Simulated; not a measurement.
A nudged elastic band was laid between two geometries of FH + H12Si5 (19 atoms, charge 0, multiplicity 1).

The calculation used an electronic-structure code, RKS B3LYP-D4/6-31G*.

| Item | Value |
| --- | --- |
| movable images | 5 |
| climbing image | yes |
| spring | 5.0 eV/Å² |
| optimiser | quadratic models (default) |
| start path | through a guess of the saddle point |
| force threshold | 0.05 eV/Å |
| iteration limit | 60 |
| end points | relaxed |

Initial state:

```xyz
19
Properties=species:S:1:pos:R:3
Si -0.084 0.102 0.018
Si -0.229 0.209 2.356
H -1.630 0.165 2.856
H 0.467 -0.991 2.935
H 0.452 1.404 2.924
Si 2.200 0.145 -0.554
H 2.537 -0.943 -1.507
H 2.534 1.450 -1.193
H 3.050 0.014 0.661
Si -1.178 1.963 -0.899
H -2.625 1.954 -0.546
H -0.580 3.231 -0.394
H -1.059 1.949 -2.384
Si -1.141 -1.884 -0.676
H -1.496 -2.730 0.497
H -2.410 -1.555 -1.387
H -0.277 -2.663 -1.598
F 1.483 -2.543 0.882
H 1.242 -2.198 1.725
```

Final state:

```xyz
19
Properties=species:S:1:pos:R:3
Si -0.067 -0.675 -0.384
Si 0.426 0.549 3.515
H -0.973 0.708 3.045
H 0.646 -0.829 4.015
H 0.675 1.518 4.617
Si 2.170 -0.322 -1.018
H 2.937 -1.598 -1.033
H 2.164 0.243 -2.397
H 2.851 0.642 -0.112
Si -1.228 1.373 -0.329
H -2.584 1.211 0.261
H -0.488 2.418 0.427
H -1.375 1.829 -1.740
Si -1.120 -2.134 -1.902
H -2.536 -2.384 -1.519
H -1.099 -1.499 -3.250
H -0.406 -3.438 -1.982
F -0.100 -1.381 1.100
H 1.362 0.846 2.401
```

(1) What changes between the two ends?

(2) Give the energies along the band, and the barrier.

(3) What is the geometry of the highest image?

Answers

(1) Bonds broken: Si1–Si2, F18–H19. Bonds formed: Si1–F18, Si2–H19. FH + H12Si5 becomes FH9Si4 + H4Si.

(2) The forces met the threshold. The highest image is number 3 of 0 to 6, 1.88 eV above the first end and 2.97 eV above the last; the last end lies 1.08 eV below the first. Neighbouring images differ by up to 2.5 eV, so the band resolves the path poorly. A vibrational analysis at the climbing image gives one clearly imaginary mode, 1136i cm⁻¹, and a faint second one (32i cm⁻¹) that may be numerical noise or a soft torsion: probably a first-order saddle point. The orbitals stay closed-shell, which can raise the energy where a bond breaks towards radicals; this wasn't checked here.

```csv
image,path coordinate (Å),energy (eV),Si1–Si2 (Å),F18–H19 (Å),Si1–F18 (Å)
0,0.00,0.00,2.35,0.94,3.19
1,1.50,0.05,2.35,0.94,3.16
2,3.00,0.32,2.38,0.94,2.89
3,4.50,1.88,2.72,1.19,2.03
4,6.44,-0.60,3.73,1.99,1.65
5,8.37,-1.02,4.15,2.67,1.64
6,10.31,-1.08,4.12,2.96,1.64
```

(3) 
```xyz
19
Properties=species:S:1:pos:R:3
Si 0.162 -0.462 -0.006
Si 0.038 0.229 2.621
H -1.389 0.631 2.710
H 0.406 -0.448 3.901
H 0.894 1.434 2.481
Si 2.321 0.036 -0.765
H 3.099 -1.195 -1.059
H 2.212 0.858 -2.002
H 3.040 0.831 0.267
Si -1.105 1.543 -0.249
H -2.524 1.330 0.145
H -0.576 2.722 0.488
H -1.067 1.842 -1.710
Si -1.136 -1.974 -1.255
H -2.191 -2.535 -0.367
H -1.805 -1.276 -2.389
H -0.312 -3.092 -1.785
F 0.736 -2.141 0.977
H 0.453 -1.253 1.712
```

The run took 4.4 min on 4 threads of Intel(R) Xeon(R) 6975P-C (Granite Rapids), with other jobs on the host, peak memory 0.47 GiB.
